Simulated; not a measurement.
Relaxation of C₂₃⁺ with UKS PBE-D4/def2-SVP.

```sh
$ dft run in.yaml --threads 2 --pin off --events-out ev --progress --plain --max-ram 32768MiB --backend cuda --devices 0, --max-vram 18GiB
```

```yaml
crystal:
  periodic: [false, false, false]
  atoms:
    - {symbol: C, position_ang: [-2.985380, 12.750830, 4.987610]}
    - {symbol: C, position_ang: [2.508000, -13.077510, -4.347700]}
    - {symbol: C, position_ang: [-0.092120, 1.272250, 0.247600]}
    - {symbol: C, position_ang: [-1.447320, 7.030390, 2.599180]}
    - {symbol: C, position_ang: [-0.602340, 3.592670, 1.166540]}
    - {symbol: C, position_ang: [-2.645380, 11.602760, 4.540490]}
    - {symbol: C, position_ang: [1.271070, -5.807960, -2.280280]}
    - {symbol: C, position_ang: [-1.156720, 5.890250, 2.115690]}
    - {symbol: C, position_ang: [0.616900, -2.244370, -1.064810]}
    - {symbol: C, position_ang: [1.480680, -7.004250, -2.658300]}
    - {symbol: C, position_ang: [1.884040, -9.417130, -3.373300]}
    - {symbol: C, position_ang: [1.683740, -8.208180, -3.022530]}
    - {symbol: C, position_ang: [-2.336350, 10.446380, 4.058700]}
    - {symbol: C, position_ang: [1.057480, -4.613320, -1.888540]}
    - {symbol: C, position_ang: [-2.041830, 9.309720, 3.572600]}
    - {symbol: C, position_ang: [0.840410, -3.428050, -1.482110]}
    - {symbol: C, position_ang: [-0.872560, 4.742930, 1.637040]}
    - {symbol: C, position_ang: [-1.743320, 8.170000, 3.086030]}
    - {symbol: C, position_ang: [2.087840, -10.624470, -3.713940]}
    - {symbol: C, position_ang: [-0.341480, 2.433700, 0.703940]}
    - {symbol: C, position_ang: [2.294730, -11.853680, -4.046920]}
    - {symbol: C, position_ang: [0.151540, 0.105060, -0.200400]}
    - {symbol: C, position_ang: [0.388370, -1.068030, -0.636600]}
basis:
  gaussian: {orbitals: def2-SVP}
total_charge: 1
magnetization: {spin_polarized: true, initial_magnetization: 1}
hamiltonian: {xc: pbe, dispersion: d4}
scf: {lower_state_search: "off"}
output: {orbitals: {seedname: orbitals}}
relax: {f_tol: 0.03, max_steps: 70}
```

Hardware: 2 threads of AMD EPYC 7R13 on a shared host and a share (18 GiB) of an NVIDIA H100 80GB HBM3. Wall time 3 min, peak host memory 1.2 GiB.

Positions (Å) and forces (eV/Å) at steps 1, 2, 3, 4, 5, 6, 7, 8, 10, 11 of 11:

```xyz
23
step=1 energy=-23775.0569 eV
C    -2.985   12.751    4.988   -0.655    2.183    0.824
C     2.508  -13.078   -4.348    0.431   -2.350   -0.559
C    -0.092    1.272    0.248    0.014   -0.009   -0.012
C    -1.447    7.030    2.599    0.018   -0.031   -0.021
C    -0.602    3.593    1.167    0.014   -0.016   -0.008
C    -2.645   11.603    4.540    0.474   -1.409   -0.452
C     1.271   -5.808   -2.280    0.008   -0.019   -0.022
C    -1.157    5.890    2.116    0.004    0.016    0.005
C     0.617   -2.244   -1.065    0.016   -0.003   -0.015
C     1.481   -7.004   -2.658   -0.006    0.058   -0.005
C     1.884   -9.417   -3.373   -0.022    0.211    0.035
C     1.684   -8.208   -3.023    0.022   -0.163   -0.056
C    -2.336   10.446    4.059   -0.200    0.636    0.211
C     1.057   -4.613   -1.889    0.013   -0.005   -0.017
C    -2.042    9.310    3.573    0.062   -0.179   -0.064
C     0.840   -3.428   -1.482   -0.001    0.016   -0.013
C    -0.873    4.743    1.637    0.006    0.024   -0.006
C    -1.743    8.170    3.086   -0.031    0.139    0.061
C     2.088  -10.624   -3.714    0.135   -0.685   -0.152
C    -0.341    2.434    0.704    0.005    0.035   -0.008
C     2.295  -11.854   -4.047   -0.317    1.532    0.294
C     0.152    0.105   -0.200    0.012    0.010   -0.006
C     0.388   -1.068   -0.637    0.000    0.008   -0.015
23
step=2 energy=-23775.3952 eV
C    -3.022   12.915    5.053   -0.152    0.544    0.216
C     2.541  -13.245   -4.410    0.100   -0.559   -0.147
C    -0.094    1.288    0.250    0.002    0.009    0.005
C    -1.466    7.118    2.631    0.023   -0.076   -0.036
C    -0.612    3.637    1.181   -0.007    0.027    0.019
C    -2.675   11.742    4.596    0.151   -0.528   -0.196
C     1.287   -5.881   -2.305    0.012   -0.066   -0.023
C    -1.173    5.964    2.142   -0.016    0.064    0.032
C     0.625   -2.272   -1.077    0.005    0.013    0.004
C     1.499   -7.093   -2.688   -0.016    0.080    0.019
C     1.908   -9.534   -3.413   -0.017    0.176    0.035
C     1.705   -8.312   -3.057    0.018   -0.140   -0.034
C    -2.365   10.578    4.108   -0.081    0.250    0.078
C     1.071   -4.672   -1.909    0.000    0.034    0.014
C    -2.067    9.426    3.615    0.061   -0.168   -0.059
C     0.851   -3.471   -1.499    0.001   -0.028   -0.016
C    -0.885    4.802    1.657    0.005   -0.033   -0.019
C    -1.765    8.273    3.123   -0.034    0.134    0.055
C     2.114  -10.757   -3.761    0.040   -0.253   -0.057
C    -0.347    2.464    0.712    0.002   -0.008   -0.016
C     2.322  -11.995   -4.100   -0.097    0.535    0.130
C     0.153    0.106   -0.203    0.005    0.000    0.003
C     0.393   -1.081   -0.644   -0.005   -0.007   -0.010
23
step=3 energy=-23775.4075 eV
C    -3.022   12.950    5.064    0.003    0.026    0.018
C     2.551  -13.272   -4.437    0.004   -0.023   -0.016
C    -0.098    1.289    0.254    0.001    0.006    0.005
C    -1.470    7.134    2.635    0.011   -0.038   -0.019
C    -0.618    3.644    1.185   -0.005    0.015    0.015
C    -2.675   11.768    4.602    0.002   -0.050   -0.023
C     1.290   -5.897   -2.304    0.005   -0.030   -0.009
C    -1.178    5.977    2.146   -0.008    0.029    0.018
C     0.624   -2.280   -1.075    0.003    0.011    0.006
C     1.503   -7.110   -2.689   -0.010    0.038    0.010
C     1.915   -9.554   -3.421    0.002    0.050    0.003
C     1.710   -8.332   -3.061    0.003   -0.046   -0.006
C    -2.368   10.604    4.112   -0.023    0.053    0.004
C     1.073   -4.685   -1.907    0.000    0.023    0.013
C    -2.069    9.448    3.619    0.027   -0.047   -0.009
C     0.852   -3.482   -1.496   -0.002   -0.016   -0.009
C    -0.892    4.811    1.662    0.002   -0.025   -0.014
C    -1.769    8.293    3.127   -0.012    0.044    0.017
C     2.122  -10.780   -3.773    0.005   -0.051   -0.006
C    -0.353    2.468    0.716    0.001   -0.010   -0.013
C     2.330  -12.015   -4.119   -0.007    0.047    0.018
C     0.150    0.105   -0.200    0.004   -0.002    0.004
C     0.391   -1.086   -0.641   -0.006   -0.004   -0.006
23
step=4 energy=-23775.4078 eV
C    -3.014   12.955    5.062    0.013   -0.006    0.005
C     2.556  -13.269   -4.452   -0.002    0.010   -0.008
C    -0.102    1.287    0.258    0.001    0.003    0.004
C    -1.472    7.135    2.633    0.004   -0.012   -0.007
C    -0.623    3.643    1.187   -0.003    0.006    0.010
C    -2.671   11.772    4.598   -0.013   -0.001   -0.006
C     1.290   -5.900   -2.299    0.002   -0.011   -0.003
C    -1.181    5.977    2.146   -0.003    0.011    0.009
C     0.622   -2.282   -1.069    0.004    0.005    0.004
C     1.503   -7.112   -2.685   -0.005    0.011    0.003
C     1.917   -9.554   -3.421    0.007    0.014   -0.005
C     1.712   -8.333   -3.059   -0.002   -0.014    0.002
C    -2.365   10.608    4.108   -0.009    0.010   -0.009
C     1.072   -4.687   -1.902    0.002    0.008    0.007
C    -2.067    9.451    3.615    0.016   -0.011    0.004
C     0.850   -3.484   -1.491   -0.003   -0.007   -0.005
C    -0.896    4.810    1.663   -0.002   -0.011   -0.007
C    -1.768    8.295    3.125   -0.005    0.013    0.004
C     2.125  -10.779   -3.777   -0.003   -0.009    0.003
C    -0.357    2.466    0.719   -0.001   -0.004   -0.009
C     2.334  -12.013   -4.127    0.003   -0.002    0.007
C     0.147    0.102   -0.195    0.003   -0.002    0.003
C     0.388   -1.088   -0.637   -0.005   -0.002   -0.004
23
step=5 energy=-23775.4083 eV
C    -2.988   12.967    5.055    0.020   -0.040   -0.009
C     2.569  -13.255   -4.501   -0.010    0.049    0.004
C    -0.115    1.280    0.269    0.001   -0.004    0.000
C    -1.476    7.137    2.628   -0.008    0.032    0.012
C    -0.638    3.638    1.194    0.004   -0.014   -0.002
C    -2.656   11.783    4.585   -0.030    0.056    0.010
C     1.289   -5.907   -2.282   -0.004    0.025    0.007
C    -1.191    5.976    2.146    0.007   -0.025   -0.008
C     0.614   -2.290   -1.052    0.004   -0.009   -0.001
C     1.505   -7.117   -2.671    0.004   -0.034   -0.009
C     1.926   -9.553   -3.424    0.013   -0.041   -0.015
C     1.717   -8.336   -3.051   -0.008    0.035    0.013
C    -2.357   10.618    4.093    0.014   -0.045   -0.017
C     1.069   -4.695   -1.882    0.005   -0.020   -0.003
C    -2.062    9.459    3.603   -0.003    0.042    0.020
C     0.845   -3.493   -1.472   -0.005    0.013    0.003
C    -0.909    4.807    1.666   -0.008    0.019    0.007
C    -1.767    8.301    3.116    0.007   -0.038   -0.017
C     2.136  -10.775   -3.791   -0.011    0.043    0.009
C    -0.372    2.460    0.728   -0.004    0.009    0.000
C     2.346  -12.004   -4.157    0.014   -0.058   -0.005
C     0.135    0.095   -0.181    0.001   -0.001    0.002
C     0.378   -1.096   -0.621   -0.004    0.004    0.000
23
step=6 energy=-23775.4087 eV
C    -2.953   12.983    5.044    0.020   -0.050   -0.014
C     2.587  -13.236   -4.563   -0.013    0.067    0.013
C    -0.133    1.271    0.286    0.001   -0.008   -0.003
C    -1.481    7.140    2.622   -0.011    0.044    0.018
C    -0.657    3.631    1.204    0.007   -0.020   -0.009
C    -2.636   11.797    4.566   -0.033    0.071    0.010
C     1.288   -5.916   -2.259   -0.005    0.035    0.010
C    -1.203    5.975    2.146    0.010   -0.034   -0.015
C     0.604   -2.301   -1.028    0.002   -0.014   -0.003
C     1.507   -7.123   -2.654    0.008   -0.047   -0.012
C     1.938   -9.552   -3.428    0.010   -0.054   -0.013
C     1.723   -8.339   -3.043   -0.007    0.046    0.012
C    -2.344   10.631    4.074    0.025   -0.058   -0.009
C     1.065   -4.705   -1.857    0.004   -0.029   -0.008
C    -2.054    9.469    3.587   -0.013    0.053    0.018
C     0.837   -3.503   -1.447   -0.004    0.020    0.007
C    -0.926    4.802    1.671   -0.009    0.030    0.013
C    -1.766    8.308    3.105    0.009   -0.051   -0.021
C     2.150  -10.769   -3.810   -0.012    0.051    0.004
C    -0.391    2.452    0.740   -0.004    0.014    0.007
C     2.362  -11.992   -4.194    0.018   -0.072   -0.008
C     0.120    0.085   -0.161   -0.002    0.001    0.001
C     0.364   -1.107   -0.599   -0.001    0.006    0.003
23
step=7 energy=-23775.4092 eV
C    -2.908   13.004    5.024    0.015   -0.046   -0.015
C     2.611  -13.210   -4.638   -0.016    0.077    0.021
C    -0.156    1.258    0.308    0.000   -0.006   -0.004
C    -1.488    7.142    2.615   -0.009    0.029    0.014
C    -0.680    3.621    1.216    0.006   -0.012   -0.010
C    -2.609   11.816    4.540   -0.026    0.058    0.003
C     1.285   -5.926   -2.233   -0.003    0.022    0.005
C    -1.217    5.973    2.146    0.007   -0.022   -0.013
C     0.589   -2.316   -0.996   -0.002   -0.010   -0.002
C     1.509   -7.130   -2.635    0.007   -0.035   -0.007
C     1.952   -9.548   -3.436    0.002   -0.040   -0.004
C     1.731   -8.342   -3.036   -0.002    0.026    0.002
C    -2.328   10.646    4.050    0.026   -0.040    0.008
C     1.058   -4.718   -1.826    0.000   -0.021   -0.007
C    -2.044    9.480    3.568   -0.015    0.034    0.006
C     0.825   -3.518   -1.415    0.000    0.014    0.006
C    -0.947    4.796    1.677   -0.005    0.023    0.012
C    -1.765    8.315    3.091    0.006   -0.035   -0.014
C     2.168  -10.759   -3.835   -0.007    0.028   -0.008
C    -0.415    2.440    0.757   -0.003    0.009    0.010
C     2.385  -11.974   -4.240    0.017   -0.059   -0.005
C     0.098    0.070   -0.134   -0.004    0.002   -0.001
C     0.345   -1.122   -0.569    0.003    0.003    0.004
23
step=8 energy=-23775.4096 eV
C    -2.869   13.023    5.000    0.009   -0.035   -0.012
C     2.634  -13.187   -4.695   -0.015    0.068    0.022
C    -0.176    1.246    0.330   -0.001   -0.001   -0.003
C    -1.494    7.144    2.611   -0.004    0.007    0.006
C    -0.698    3.613    1.228    0.002   -0.001   -0.007
C    -2.587   11.832    4.515   -0.014    0.034   -0.002
C     1.282   -5.934   -2.214    0.000    0.003    0.000
C    -1.228    5.971    2.147    0.002   -0.003   -0.006
C     0.574   -2.330   -0.967   -0.004   -0.003    0.000
C     1.511   -7.135   -2.624    0.004   -0.014   -0.002
C     1.964   -9.543   -3.446   -0.005   -0.016    0.004
C     1.738   -8.341   -3.035    0.003    0.002   -0.007
C    -2.312   10.659    4.030    0.017   -0.013    0.014
C     1.050   -4.729   -1.801   -0.003   -0.006   -0.004
C    -2.036    9.489    3.553   -0.011    0.008   -0.004
C     0.814   -3.530   -1.387    0.003    0.002    0.003
C    -0.962    4.791    1.684    0.000    0.008    0.006
C    -1.764    8.319    3.081    0.003   -0.010   -0.003
C     2.184  -10.749   -3.859    0.000    0.003   -0.013
C    -0.435    2.430    0.775   -0.001    0.001    0.009
C     2.405  -11.959   -4.277    0.013   -0.038   -0.004
C     0.079    0.057   -0.109   -0.004    0.001   -0.001
C     0.328   -1.136   -0.541    0.005    0.000    0.003
23
step=10 energy=-23775.4101 eV
C    -2.797   13.066    4.933   -0.002   -0.006   -0.005
C     2.688  -13.145   -4.785   -0.003    0.013    0.007
C    -0.217    1.218    0.383    0.000    0.002    0.001
C    -1.503    7.143    2.609    0.001   -0.007   -0.002
C    -0.729    3.594    1.261   -0.003    0.005    0.002
C    -2.542   11.867    4.453    0.007   -0.004    0.002
C     1.272   -5.945   -2.191    0.001   -0.008   -0.002
C    -1.245    5.964    2.157   -0.003    0.007    0.003
C     0.539   -2.358   -0.910   -0.002    0.002    0.000
C     1.511   -7.138   -2.617   -0.001    0.006    0.000
C     1.984   -9.530   -3.476   -0.005    0.006    0.001
C     1.749   -8.336   -3.047    0.003   -0.008   -0.003
C    -2.280   10.682    3.989   -0.004    0.010    0.000
C     1.030   -4.747   -1.763   -0.002    0.005    0.000
C    -2.020    9.504    3.526   -0.002   -0.008   -0.003
C     0.785   -3.554   -1.337    0.002   -0.006   -0.001
C    -0.986    4.778    1.706    0.003   -0.005   -0.001
C    -1.762    8.326    3.067    0.001    0.010    0.004
C     2.218  -10.726   -3.906    0.004   -0.008    0.000
C    -0.472    2.406    0.819    0.001   -0.002    0.000
C     2.452  -11.929   -4.339    0.001    0.000   -0.005
C     0.037    0.027   -0.051   -0.001    0.000    0.000
C     0.289   -1.166   -0.482    0.001   -0.002    0.001
23
step=11 energy=-23775.4101 eV
C    -2.779   13.080    4.907   -0.003    0.001   -0.003
C     2.707  -13.134   -4.803    0.001   -0.005    0.001
C    -0.228    1.209    0.400    0.000    0.001    0.001
C    -1.504    7.142    2.613    0.001   -0.002   -0.001
C    -0.736    3.588    1.276   -0.001    0.001    0.002
C    -2.529   11.878    4.432    0.009   -0.008    0.005
C     1.266   -5.947   -2.190    0.000   -0.002    0.000
C    -1.248    5.960    2.165   -0.001    0.002    0.002
C     0.527   -2.366   -0.896    0.000    0.000    0.000
C     1.509   -7.138   -2.620   -0.001    0.003   -0.001
C     1.989   -9.525   -3.485   -0.001    0.003   -0.002
C     1.750   -8.334   -3.054    0.000   -0.002    0.002
C    -2.271   10.690    3.974   -0.006    0.006   -0.005
C     1.021   -4.751   -1.758    0.001    0.001    0.000
C    -2.016    9.507    3.519    0.001   -0.003    0.001
C     0.775   -3.560   -1.328    0.000   -0.002   -0.001
C    -0.991    4.772    1.718    0.001   -0.002   -0.001
C    -1.760    8.327    3.066    0.001    0.005    0.001
C     2.228  -10.720   -3.919    0.001   -0.002    0.005
C    -0.481    2.397    0.836    0.000    0.000   -0.001
C     2.468  -11.920   -4.354   -0.002    0.006   -0.005
C     0.025    0.018   -0.034    0.001    0.000    0.001
C     0.277   -1.174   -0.466   -0.001    0.000   -0.001
```

The gap within one spin of the charge 1 doublet nearly closes, so an electron or hole may be smeared out by delocalisation error. Another isomer (doublet) lies 2.08 eV lower at PBE0-D4/def2-TZVP; other spin states weren't run for this one.
